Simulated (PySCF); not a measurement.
# Basis-set dependence of population analyses: `C=C/C=N/[SiH2]N`

Species: C₃H₈N₂Si.
SMILES with atom numbers: `[CH2:1]=[CH:2]/[CH:3]=[N:4]/[SiH2:5][NH2:6]` (hydrogens: H7, H8 on C1; H9 on C2; H10 on C3; H11, H12 on Si5; H13, H14 on N6)

Structure used (PBE0-D3(BJ)/def2-SVP), in Å, numbered top down from 1:
```
atom  x, y, z in Å
C1    -2.6286    0.8530   -0.1940
C2    -2.2529   -0.0891    0.6778
C3    -0.8629   -0.5745    0.7748
N4     0.0838   -0.1288    0.0577
Si5    1.7512   -0.6392    0.1064
N6     2.7349    0.7432    0.3975
H7    -3.6613    1.2041   -0.2542
H8    -1.8854    1.2891   -0.8686
H9    -2.9795   -0.5407    1.3612
H10   -0.7086   -1.3700    1.5378
H11    2.0544   -1.6043    1.2165
H12    1.9816   -1.3227   -1.2067
H13    2.7707    1.5147   -0.2578
H14    3.5953    0.6542    0.9229
```

PBE0 throughout (PySCF), one geometry, spherical d and f functions. Geometry: PBE0-D3(BJ)/def2-SVP, one conformer, isolated molecule. The first 7 of 12 kinds of atom are listed.

Mulliken charges (e):

```
        basis  functions      C1      C2      C3      N4     Si5      N6      H7
       STO-3G         42  -0.152  -0.092  +0.020  -0.406  +0.827  -0.596  +0.084
        6-31G         74  -0.327  -0.128  +0.033  -0.584  +0.941  -0.996  +0.165
     pcSseg-0         74  -0.350  -0.316  +0.082  -0.811  +1.132  -1.061  +0.227
       6-31G*        104  -0.358  -0.140  +0.042  -0.459  +0.648  -0.915  +0.180
      cc-pVDZ        128  +0.037  -0.131  +0.130  -0.309  +0.429  -0.299  +0.052
     def2-SVP        128  -0.018  -0.098  +0.061  -0.328  +0.586  -0.410  +0.059
  aug-cc-pVDZ        214  +0.404  +1.031  +0.792  -0.722  +0.247  -0.271  -0.382
6-311+G(2d,p)        218  -0.385  +0.099  -0.140  -0.497  +0.966  -0.814  +0.133
    def2-TZVP        240  -0.234  -0.121  +0.002  -0.280  +0.423  -0.635  +0.138
      cc-pVTZ        296  -0.223  -0.113  +0.042  -0.255  +0.325  -0.342  +0.128
     IGLO-III        299  -0.192  -0.114  +0.115  -0.565  +1.060  -0.678  +0.119
```

IAO charges (e):

```json
{"basis": "STO-3G", "functions": "42", "C1": "-0.238", "C2": "-0.162", "C3": "-0.032", "N4": "-0.424", "Si5": "+0.921", "N6": "-0.702", "H7": "+0.137"}
{"basis": "6-31G", "functions": "74", "C1": "-0.260", "C2": "-0.170", "C3": "+0.034", "N4": "-0.512", "Si5": "+0.852", "N6": "-0.817", "H7": "+0.158"}
{"basis": "pcSseg-0", "functions": "74", "C1": "-0.245", "C2": "-0.175", "C3": "+0.038", "N4": "-0.514", "Si5": "+0.875", "N6": "-0.791", "H7": "+0.153"}
{"basis": "6-31G*", "functions": "104", "C1": "-0.248", "C2": "-0.171", "C3": "+0.063", "N4": "-0.553", "Si5": "+0.985", "N6": "-0.839", "H7": "+0.154"}
{"basis": "cc-pVDZ", "functions": "128", "C1": "-0.254", "C2": "-0.173", "C3": "+0.060", "N4": "-0.543", "Si5": "+0.977", "N6": "-0.831", "H7": "+0.155"}
{"basis": "def2-SVP", "functions": "128", "C1": "-0.244", "C2": "-0.170", "C3": "+0.061", "N4": "-0.543", "Si5": "+0.992", "N6": "-0.823", "H7": "+0.150"}
{"basis": "aug-cc-pVDZ", "functions": "214", "C1": "-0.261", "C2": "-0.178", "C3": "+0.061", "N4": "-0.554", "Si5": "+0.984", "N6": "-0.863", "H7": "+0.161"}
{"basis": "6-311+G(2d,p)", "functions": "218", "C1": "-0.261", "C2": "-0.178", "C3": "+0.062", "N4": "-0.565", "Si5": "+1.019", "N6": "-0.874", "H7": "+0.161"}
{"basis": "def2-TZVP", "functions": "240", "C1": "-0.261", "C2": "-0.178", "C3": "+0.063", "N4": "-0.566", "Si5": "+1.030", "N6": "-0.872", "H7": "+0.160"}
{"basis": "cc-pVTZ", "functions": "296", "C1": "-0.261", "C2": "-0.178", "C3": "+0.062", "N4": "-0.561", "Si5": "+1.016", "N6": "-0.867", "H7": "+0.160"}
{"basis": "IGLO-III", "functions": "299", "C1": "-0.262", "C2": "-0.179", "C3": "+0.062", "N4": "-0.566", "Si5": "+1.028", "N6": "-0.876", "H7": "+0.161"}
```

Hirshfeld charges (e):

| basis | functions | C1 | C2 | C3 | N4 | Si5 | N6 | H7 |
| --- | --- | --- | --- | --- | --- | --- | --- | --- |
| STO-3G | 42 | -0.042 | -0.033 | +0.048 | -0.262 | +0.509 | -0.317 | +0.030 |
| 6-31G | 74 | -0.061 | -0.052 | +0.061 | -0.261 | +0.377 | -0.319 | +0.053 |
| pcSseg-0 | 74 | -0.059 | -0.053 | +0.055 | -0.240 | +0.403 | -0.317 | +0.052 |
| 6-31G* | 104 | -0.061 | -0.052 | +0.065 | -0.249 | +0.347 | -0.306 | +0.054 |
| cc-pVDZ | 128 | -0.064 | -0.054 | +0.058 | -0.228 | +0.366 | -0.307 | +0.053 |
| def2-SVP | 128 | -0.065 | -0.056 | +0.060 | -0.231 | +0.372 | -0.309 | +0.054 |
| aug-cc-pVDZ | 214 | -0.069 | -0.060 | +0.052 | -0.245 | +0.386 | -0.323 | +0.057 |
| 6-311+G(2d,p) | 218 | -0.065 | -0.060 | +0.052 | -0.248 | +0.384 | -0.318 | +0.056 |
| def2-TZVP | 240 | -0.067 | -0.059 | +0.055 | -0.242 | +0.375 | -0.319 | +0.056 |
| cc-pVTZ | 296 | -0.068 | -0.057 | +0.056 | -0.238 | +0.375 | -0.319 | +0.056 |
| IGLO-III | 299 | -0.069 | -0.060 | +0.051 | -0.240 | +0.377 | -0.319 | +0.057 |

ESP-fitted charges (e):

```csv
basis,functions,C1,C2,C3,N4,Si5,N6,H7
STO-3G,42,-0.154,-0.169,+0.210,-0.425,+0.795,-0.813,+0.096
6-31G,74,-0.218,-0.294,+0.380,-0.574,+0.844,-1.127,+0.150
pcSseg-0,74,-0.236,-0.301,+0.371,-0.607,+0.984,-1.104,+0.158
6-31G*,104,-0.267,-0.235,+0.275,-0.423,+0.625,-0.971,+0.161
cc-pVDZ,128,-0.252,-0.231,+0.269,-0.388,+0.562,-0.854,+0.154
def2-SVP,128,-0.230,-0.253,+0.308,-0.436,+0.649,-0.886,+0.148
aug-cc-pVDZ,214,-0.272,-0.252,+0.286,-0.388,+0.608,-0.924,+0.164
"6-311+G(2d,p)",218,-0.298,-0.244,+0.268,-0.387,+0.604,-0.956,+0.174
def2-TZVP,240,-0.295,-0.231,+0.264,-0.385,+0.608,-0.941,+0.171
cc-pVTZ,296,-0.278,-0.234,+0.272,-0.391,+0.602,-0.899,+0.165
IGLO-III,299,-0.287,-0.237,+0.274,-0.386,+0.599,-0.930,+0.169
```

Which scheme is steadiest as the basis changes?

Largest range over the bases for any column: Hirshfeld 0.16 e, IAO 0.18 e, ESP-fitted 0.42 e, Mulliken 1.35 e. Hirshfeld charges move least and Mulliken charges most, counted in e. Without the minimal STO-3G basis the ranges are Hirshfeld 0.06, IAO 0.18, ESP-fitted 0.42, Mulliken 1.35 e.

How much do the charges still move between the two largest bases, cc-pVTZ and IGLO-III?

At most, over all atoms: Mulliken 0.736 e, IAO 0.012 e, Hirshfeld 0.005 e, ESP-fitted 0.030 e.

What do the same runs give for the total energy, the frontier levels and the dipole moment?

```
        basis  energy (Eh)  HOMO (eV)  LUMO (eV)  μ (D)
       STO-3G    -511.4909      -3.56       1.86   1.19
        6-31G    -517.5944      -6.56      -1.23   0.60
     pcSseg-0    -516.8538      -6.68      -1.43   0.68
       6-31G*    -517.7010      -6.69      -1.26   0.64
      cc-pVDZ    -517.7343      -6.75      -1.41   0.70
     def2-SVP    -517.4710      -6.81      -1.48   0.68
  aug-cc-pVDZ    -517.7550      -6.97      -1.73   0.61
6-311+G(2d,p)    -517.8116      -7.02      -1.74   0.63
    def2-TZVP    -517.8324      -6.96      -1.67   0.66
      cc-pVTZ    -517.8268      -6.93      -1.62   0.69
     IGLO-III    -517.8386      -7.00      -1.73   0.64
```

The dipole is fixed by the density alone, so its range of 0.59 D shows that the density itself changes with the basis, not only its division among atoms.

Time and hardware: 11 timed runs behind this (inputs of 14 atoms) took 3.9 to 46 s of wall time each (median 14 s), on one thread of Arm Neoverse V1. For example: PBE0/STO-3G NMR shielding, 3.9 s; PBE0/6-31G NMR shielding, 7.6 s; PBE0/def2-SVP NMR shielding, 12 s; PBE0/6-311+G(2d,p) NMR shielding, 28 s; PBE0/def2-TZVP NMR shielding, 33 s; PBE0/cc-pVTZ NMR shielding, 46 s. The times give a sense of scale, and aren't a controlled comparison. The hosts were shared with other jobs, which can slow a run.
